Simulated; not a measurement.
H5OPSSi (`O[SiH2]PS`). The species carries charge 0 and has multiplicity 1.

```csv
atom,x (Å),y (Å),z (Å)
O1,1.2172,-1.3634,0.3527
Si2,-0.3526,-1.1106,-0.0689
P3,-0.7646,0.9600,-0.8663
S4,0.5021,1.9455,0.5365
H5,1.5714,-0.7778,1.0261
H6,-1.2612,-1.2596,1.0996
H7,-0.6674,-2.1133,-1.1148
H8,0.1813,0.9011,-1.9236
H9,-0.4263,2.8179,0.9586
```

Task: What are the harmonic wavenumbers in cm⁻¹ at PBE0-D4/def2-TZVP (finite differences of forces, unscaled)? (An estimate is asked.)

Result: The calculation gave: 77, 116, 167, 232, 321, 436, 482, 495, 671, 730, 765, 850, 894, 908, 927, 947, 2211, 2242, 2402, 2712, 3893.

Task: Is this a minimum?

Result: Yes, all 21 modes are real.

Task: Give the ideal-gas thermochemistry at 298.15 K and 1 bar (rigid rotor, harmonic oscillator; point group C1, symmetry number 1).

Result: Zero-point energy 134.4 kJ/mol; H(298) − E = 155.7 kJ/mol; entropy 350.9 J/(mol·K), of which translation 167.7, rotation 114.0, vibration 69.1; G(298) − E = 51.1 kJ/mol. Modes under 100 cm⁻¹ are hindered rotations or soft bends, so the harmonic entropy is rough.

Task: And at 400, 500, 600, 800 and 1000 K?

Result: 
```
T (K)  H − E (kJ/mol)  S (J/mol/K)  G − E (kJ/mol)
  400           167.7        385.5            13.6
  500           181.0        415.1           -26.5
  600           195.4        441.2           -69.3
  800           226.5        485.9          -162.2
 1000           260.0        523.2          -263.2
```

Wall-clock times of runs on this molecule (9 atoms): PBE0-D4/def2-TZVP relaxation, 41 s; PBE0-D4/def2-TZVP vibrational analysis, 2.3 min. They ran on 2 threads of Intel Xeon at 2.6 GHz. The hosts were shared with other jobs. The program was a development build.
